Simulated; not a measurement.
```yaml
crystal:
  periodic: [false, false, false]
  atoms:
    - {symbol: O, position_ang: [-1.056731, 0.247623, 2.110520]}
    - {symbol: B, position_ang: [0.058133, 0.153045, 1.204296]}
    - {symbol: Cl, position_ang: [1.380566, 0.482565, 2.061029]}
    - {symbol: O, position_ang: [-0.158465, 1.451319, -0.034001]}
    - {symbol: C, position_ang: [0.113253, 1.036559, -1.294328]}
    - {symbol: C, position_ang: [0.542403, -0.149485, -1.693708]}
    - {symbol: C, position_ang: [0.032838, -1.203891, -0.712749]}
    - {symbol: O, position_ang: [-0.311534, -1.167961, 0.275862]}
    - {symbol: H, position_ang: [-0.892434, 0.583356, 2.907909]}
    - {symbol: H, position_ang: [-0.105925, 1.927818, -1.778959]}
    - {symbol: H, position_ang: [0.537682, -0.220238, -2.520166]}
    - {symbol: H, position_ang: [0.377455, -2.327211, -0.779077]}
basis:
  gaussian: {orbitals: STO-3G}
total_charge: 1
magnetization: {spin_polarized: true, initial_magnetization: 7}
hamiltonian: {xc: {name: SPW92}}
output: {forces: true}
```

```sh
$ dft run in.yaml --threads 8 --pin off --events-out ev --progress --plain --max-ram 18278MiB
```

Shortened log:

```
Functional definition: SPW92
662 factors; integrals over basis functions are off by at most 1.0e-4 eV
mean field evaluation 1: about -22088.0025 eV, gradient 1.8e1 eV
mean field evaluation 2: about -22032.3208 eV, gradient 6.2e1 eV
mean field evaluation 4: about -22086.0515 eV, gradient 2.4e1 eV
mean field evaluation 8: about -22091.9348 eV, gradient 3.9e-1 eV
mean field evaluation 16: about -22091.8508 eV, gradient 2.4e-4 eV
mean field -22091.85077984 eV, -811.8605417648 hartree, gradient 8.6e-6 eV, S^2 15.752518; 8 other end points of the search recorded, 0 dependent functions left out
reference -22091.85080431 eV, -811.8605426642 hartree; 37, 30 occupied and 11, 18 virtual orbitals, 662 factors
Total energy: -22091.85080431 eV, -811.8605426642 hartree
Atom 0 at    -1.056731     0.247623     2.110520 Å, force    -3.136040    -5.390548    -9.911044 eV/Å
Atom 1 at     0.058133     0.153045     1.204296 Å, force    -4.785467    -4.780613     0.539239 eV/Å
Atom 2 at     1.380566     0.482565     2.061029 Å, force     7.433529     1.019107     4.838059 eV/Å
Atom 3 at    -0.158465     1.451319    -0.034001 Å, force    -0.787280     5.778209    -1.207263 eV/Å
Atom 4 at     0.113253     1.036559    -1.294328 Å, force    -2.584600     8.281250     2.628123 eV/Å
Atom 5 at     0.542403    -0.149485    -1.693708 Å, force     3.911588    -4.563193    20.631703 eV/Å
Atom 6 at     0.032838    -1.203891    -0.712749 Å, force    11.511532    -6.376804   -37.792233 eV/Å
Atom 7 at    -0.311534    -1.167961     0.275862 Å, force   -14.380205     2.709245    38.673897 eV/Å
Atom 8 at    -0.892434     0.583356     2.907909 Å, force     1.863054     5.065656    10.643714 eV/Å
Atom 9 at    -0.105925     1.927818    -1.778959 Å, force    -0.773365     2.297445    -3.171104 eV/Å
Atom 10 at     0.537682    -0.220238    -2.520166 Å, force     0.118612    -3.715517   -24.278876 eV/Å
Atom 11 at     0.377455    -2.327211    -0.779077 Å, force     1.608642    -0.324237    -1.594215 eV/Å
Dipole moment:    -0.267410    -0.155830     0.162203 e Å
```

Task: Something in this input is off. What?

Result: The spin is set far too high for this molecule. The run converged. The result belongs to that input, not to the molecule as meant.
